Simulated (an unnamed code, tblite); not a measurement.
Cost and result up the ladder for RhCl porphine (C₂₀H₁₂ClN₄Rh) (38 atoms). Total charge 0; singlet. Geometry: r2SCAN-D4/def2-SVP.

```xyz
38

C    -0.2050   -3.9293   -1.7044
C    -0.0145   -3.2062   -2.8473
C     0.0486   -1.8184   -2.4589
C     0.2515   -0.7578   -3.3351
C     0.3135    0.5866   -2.9852
C     0.5230    1.6698   -3.9145
C     0.5400    2.8227   -3.1822
C     0.3409    2.4461   -1.8041
C     0.3105    3.3354   -0.7355
C     0.1166    2.9970    0.5993
C     0.0851    3.9396    1.6907
C    -0.1067    3.2165    2.8334
C    -0.1926    1.8306    2.4425
C    -0.3693    0.7679    3.3219
C    -0.4572   -0.5743    2.9691
C    -0.6426   -1.6595    3.9012
C    -0.6579   -2.8125    3.1691
C    -0.4819   -2.4339    1.7883
C    -0.4244   -3.3254    0.7226
C    -0.2587   -2.9848   -0.6154
N    -0.1237   -1.7049   -1.0994
N    -0.3831   -1.0662    1.6872
N    -0.0756    1.7219    1.0768
N     0.1841    1.0833   -1.7096
H    -0.3041   -5.0088   -1.5917
H     0.0761   -3.5662   -3.8720
H     0.3755   -1.0030   -4.3928
H     0.6397    1.5467   -4.9911
H     0.6736    3.8470   -3.5299
H     0.4534    4.3943   -0.9648
H     0.1959    5.0181    1.5795
H    -0.1868    3.5754    3.8594
H    -0.4433    1.0090    4.3852
H    -0.7476   -1.5371    4.9791
H    -0.7780   -3.8379    3.5183
H    -0.5155   -4.3887    0.9578
Rh   -0.0023    0.0003   -0.0003
Cl    2.2428   -0.1936    0.2527
```

The unnamed code on 2 threads of AMD EPYC 7R13 on a shared host and a share (18 GiB) of an NVIDIA H100 80GB HBM3. Times are rough, summed over both states, and most runs start from the orbitals of an earlier one. No level here is sound enough to serve as a yardstick. The other state is a doublet.

In the def2 sets Rh takes a core potential; there is no spin–orbit coupling. The xTB rows come from tblite. B3LYP takes the VWN-RPA correlation. Single mean-field runs in def2-TZVP are fitted with def2-universal-jkfit. HOMO above LUMO, or a gap near zero within one spin, warns that the state may not be the lowest or that an electron is smeared out.

Run but left out: PBE-D4/def2-TZVP (charge +1 doublet: an occupied level 0.00 eV above an empty one).

Raw xTB energies of ions are shifted by several eV.

```csv
level,functions,wall time
GFN2-xTB,126,-
GFN1-xTB,138,-
B3LYP-D4/def2-TZVP (with forces),893,27 s
PBE0-D4/def2-TZVP (with forces),893,30 s
r2SCAN-D4/def2-TZVP,893,31 s
r2SCAN0-D4/def2-TZVP,893,32 s
revPBE-D4/def2-TZVP,893,40 s
```

(1) Estimate what each level gives for the vertical IE (eV).

Results:

(1) 
```json
{"level": "GFN2-xTB", "vertical IE (eV)": "11.88", "remarks": "–"}
{"level": "GFN1-xTB", "vertical IE (eV)": "12.75", "remarks": "–"}
{"level": "B3LYP-D4/def2-TZVP (with forces)", "vertical IE (eV)": "7.09", "remarks": "restricted SCF unstable in HF (singlet)"}
{"level": "PBE0-D4/def2-TZVP (with forces)", "vertical IE (eV)": "7.07", "remarks": "restricted SCF unstable in HF (singlet)"}
{"level": "r2SCAN-D4/def2-TZVP", "vertical IE (eV)": "7.05", "remarks": "gap within one spin near zero (+1 doublet), restricted SCF unstable in HF (singlet)"}
{"level": "r2SCAN0-D4/def2-TZVP", "vertical IE (eV)": "7.00", "remarks": "restricted SCF unstable in HF (singlet), spin-contaminated (⟨S²⟩ 0.88) (+1 doublet)"}
{"level": "revPBE-D4/def2-TZVP", "vertical IE (eV)": "7.07", "remarks": "gap within one spin near zero (+1 doublet), restricted SCF unstable in HF (singlet)"}
```
